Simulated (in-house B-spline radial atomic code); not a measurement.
RPA and G0W0 for Rn3+, [Xe] 4f14 5d10 6s2 6p3, highest spin, as one setting changes: the highest l of the empty states. Start: PBE. A dash marks a level of low quasi-particle weight. Computed with a B-spline radial code for spherical atoms: all electrons, scalar-relativistic (spin-free one-electron X2C), finite nucleus, each spin shell either full or empty, empty states to the listed l with an (l + 1/2)⁻⁴ tail; G0W0 by contour deformation at full frequency.

Without the two-electron picture change, the correlation of inner shells comes somewhat too large for so heavy an element.

Spin-orbit coupling, left out, splits p levels strongly here.

```json
{"highest l of the empty states": "5", "RPA summed (Eh)": "-6.4553", "RPA extrapolated (Eh)": "-7.5944", "G0W0 level (eV)": "6p up -41.19"}
{"highest l of the empty states": "6", "RPA summed (Eh)": "?", "RPA extrapolated (Eh)": "?", "G0W0 level (eV)": "?"}
{"highest l of the empty states": "7", "RPA summed (Eh)": "-7.1012", "RPA extrapolated (Eh)": "-7.566", "G0W0 level (eV)": "6p up -41.18"}
{"highest l of the empty states": "8", "RPA summed (Eh)": "-7.2307", "RPA extrapolated (Eh)": "-7.538", "G0W0 level (eV)": "6p up -41.17"}
{"highest l of the empty states": "9", "RPA summed (Eh)": "?", "RPA extrapolated (Eh)": "?", "G0W0 level (eV)": "?"}
{"highest l of the empty states": "10", "RPA summed (Eh)": "-7.3549", "RPA extrapolated (Eh)": "-7.499", "G0W0 level (eV)": "6p up -41.17"}
{"highest l of the empty states": "11", "RPA summed (Eh)": "-7.3854", "RPA extrapolated (Eh)": "-7.488", "G0W0 level (eV)": "6p up -41.17"}
```

(1) What belongs in the row for 9?

(2) What belongs in the row for 6?

Answers

(1) RPA summed (Eh): -7.3074; RPA extrapolated (Eh): -7.5147; G0W0 level (eV): 6p up -41.17.

(2) RPA summed (Eh): -6.8737; RPA extrapolated (Eh): -7.5923; G0W0 level (eV): 6p up -41.19.

Run times: 7 timed runs behind this took 6.8 to 13 s of wall time each (median 9.2 s), on one thread (processor not recorded).
